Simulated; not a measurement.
Reaction (ligand exchange at a B–C bond): `BC=C=C=S` + `Cl[SiH]1N[SiH2]1` → `BN1[SiH2][SiH]1Cl` + `C=C=C=S`

Calculated with an electronic-structure code (gas phase, PBE0-D4/def2-TZVP geometries, no zero-point term in ΔE). CBS: MP2 limit from def2 TZ/QZ plus the TZ coupled-cluster correction, frozen cores. DFT in def2-TZVPP. B3LYP here is the variant with VWN-RPA as its local correlation; programs differ in this. HSE06 is defined as in plane-wave codes.

| level | ΔE (kJ/mol) | difference from CCSD(T)/CBS |
| --- | --- | --- |
| LDA (SPW92) | -98.0 | -3.5 |
| PBE-D4 | -96.8 | -2.3 |
| revPBE-D4 | -96.9 | -2.4 |
| BLYP-D4 | -101.3 | -6.8 |
| r2SCAN-D4 | -96.6 | -2.1 |
| B3LYP-D4 | -100.1 | -5.6 |
| r2SCANh-D4 | -96.4 | -1.9 |
| r2SCAN0-D4 | -96.2 | -1.7 |
| HSE06-D4 | -95.7 | -1.2 |
| BHLYP-D4 | -99.9 | -5.4 |
| CAM-B3LYP-D4 | -100.0 | -5.5 |
| ωB97X-V | -96.0 | -1.5 |
| ωB97M-V | -96.9 | -2.4 |
| B2PLYP | -97.1 | -2.6 |
| PBE-QIDH | -95.0 | -0.5 |
| PBE | -94.6 | -0.1 |
| revPBE | -93.3 | 1.2 |
| BLYP | -97.1 | -2.6 |
| r2SCAN | -96.0 | -1.5 |
| PBE0 | -93.8 | 0.7 |
| B3LYP | -96.6 | -2.1 |
| r2SCANh | -95.8 | -1.3 |
| r2SCAN0 | -95.4 | -0.9 |
| HSE06 | -93.7 | 0.8 |
| BHLYP | -96.3 | -1.8 |
| CAM-B3LYP | -97.8 | -3.3 |
| LC-ωPBE | -94.2 | 0.3 |
| RPA@PBE/def2-TZVPP | -94.4 | 0.1 |
| HF/def2-SVP | -102.7 | -8.2 |
| CCSD/def2-SVP | -105.3 | -10.8 |
| CCSD(T)/def2-SVP | -106.6 | -12.1 |
| HF/def2-TZVPP | -96.1 | -1.6 |
| MP2/def2-TZVPP | -96.8 | -2.3 |
| SCS-MP2/def2-TZVPP | -96.1 | -1.6 |
| CCSD/def2-TZVPP | -95.8 | -1.3 |
| HF/def2-QZVPP | -95.7 | -1.2 |
| MP2/def2-QZVPP | -95.5 | -1.0 |
| SCS-MP2/def2-QZVPP | -94.8 | -0.3 |
| HF/CBS(def2) | -95.6 | -1.1 |
| CCSD/CBS(def2) | -93.7 | 0.8 |
| CCSD(T)/CBS | -94.5 | 0 |

Largest T1 diagnostic among the species: 0.019.

At CCSD(T), def2-SVP lies −12.1 kJ/mol from the extrapolated value and def2-TZVPP −2.1 kJ/mol. The D4 term adds −3.5 kJ/mol with B3LYP and −2.0 kJ/mol with PBE0; it sums over pairs of atoms, weighted by their polarisabilities, and B3LYP, whose exchange is more repulsive, gets the larger term. Leaving LDA and LC-ωPBE aside and taking each functional with its dispersion term where it has one, the values, not all of them listed here, spread over 6.5 kJ/mol, from BLYP-D4 to B97M-V. LDA lies −3.3 kJ/mol from PBE without D4.

CCSD(T)/CBS has its own doubt, a few kJ/mol and more with outer-core shells, so smaller differences from it don't rank the levels.

Wall times of runs on species here (6 to 10 atoms): revPBE-D4/def2-TZVPP single point (4 runs), 1.8 to 2.5 s each; PBE0-D4/def2-TZVPP single point (4 runs), 1.9 to 3.6 s each; CAM-B3LYP-D4/def2-TZVPP single point (4 runs), 2.3 to 4.2 s each; r2SCANh-D4/def2-TZVPP single point (4 runs), 3.6 to 6.5 s each; wB97M-V/def2-TZVPP single point (4 runs), 7.5 to 14 s each; PBE0-D4/def2-TZVP vibrational analysis (4 runs), 55 s to 2.4 min each. They ran on 2 to 4 threads of Arm Neoverse V1 or Arm Neoverse V2. The hosts were shared, and the program was a development build.
